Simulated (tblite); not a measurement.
C2H9FSi2.
Z-matrix (Å and degrees, GFN2-xTB geometry), rows numbered from 1:
```
F 
C   1  1.3801
C   2  1.5141  1  110.61
Si  3  1.9166  2  112.07  1    57.16
Si  4  2.3124  3  111.22  2   -64.54
H   2  1.0963  1  106.10  3  -122.40
H   2  1.0950  1  106.27  3   121.08
H   3  1.0894  2  107.63  1   179.66
H   3  1.0910  2  108.81  1   -64.72
H   4  1.4712  3  104.38  2   170.96
H   4  1.4725  3  105.25  2    60.34
H   5  1.4683  4  109.99  3  -155.20
H   5  1.4652  4  112.05  3   -36.82
H   5  1.4629  4  113.25  3    85.39
```

Computed values, GFN2-xTB/tblite, gas phase, harmonic and unscaled. Errors from tens to a few hundred cm⁻¹ against measured bands are possible. Modes of hydrogen on silicon can be 10 to 20 % off. One conformer, not necessarily the lowest.

Harmonic wavenumbers (cm⁻¹): 42.2, 68.5, 89.7, 145.9, 220.8, 358.3, 424.1, 451.4, 467.7, 488.0, 595.6, 648.4, 688.8, 761.9, 793.7, 804.2, 814.6, 824.7, 954.1, 968.4, 1082.7, 1167.8, 1205.2, 1291.2, 1333.9, 1462.0, 1473.8, 2172.7, 2189.8, 2213.2, 2239.6, 2260.7, 2927.1, 2947.9, 2983.7, 2999.7.

A = 3863, B = 2015, C = 1443 MHz; mass 108.023 u (most abundant isotopes); point group C1, symmetry number 1.

**Question.** What is the zero-point energy?

**Answer.** ½Σν̃ = 21281 cm⁻¹ = 254.58 kJ/mol.

**Question.** Entropy at 298.15 K, 1 bar (ideal gas, RRHO, classical rotation)?

**Answer.** Translation 167.25, rotation 116.11, vibration 102.81: S = 386.2 J/(mol K).

**Question.** And Cp and H(298.15 K) − H(0)?

**Answer.** Cp = 136.53 J/(mol K), of which vibrations give 103.27 (their classical limit is 36 R = 299.3); H(298.15 K) − H(0) = 25.55 kJ/mol without the zero-point energy, 15.64 from vibrations.

**Question.** What must be added to the electronic energy to get the Gibbs energy at 298.15 K and 1 bar?

**Answer.** ZPE + [H(298.15 K) − H(0)] − T·S = 254.58 + 25.55 − 115.14 = 164.99 kJ/mol.

**Question.** Blend soft modes into free rotors: weight 1/[1 + (100 cm⁻¹/ν̃)⁴] for the oscillator and the rest for a rotor with moment μB/(μ + B), μ = h/(8π²ν), B = 10⁻⁴⁴ kg m². What vibrational entropy results?

**Answer.** 91.74 J/(mol K) in place of 102.81, which changes −T·S at 298.15 K by +3.30 kJ/mol.

Hindered rotation and anharmonicity are outside this model. Other conformers, if any are populated, would add a mixing term that is left out. The structure is chiral; the term R ln 2 for an equal mix with its mirror image is left out.

On an Arm Neoverse V1 with one thread, no GPU, on a shared host, this took 0.38 s wall. This covers the Hessian and the dipole derivatives.
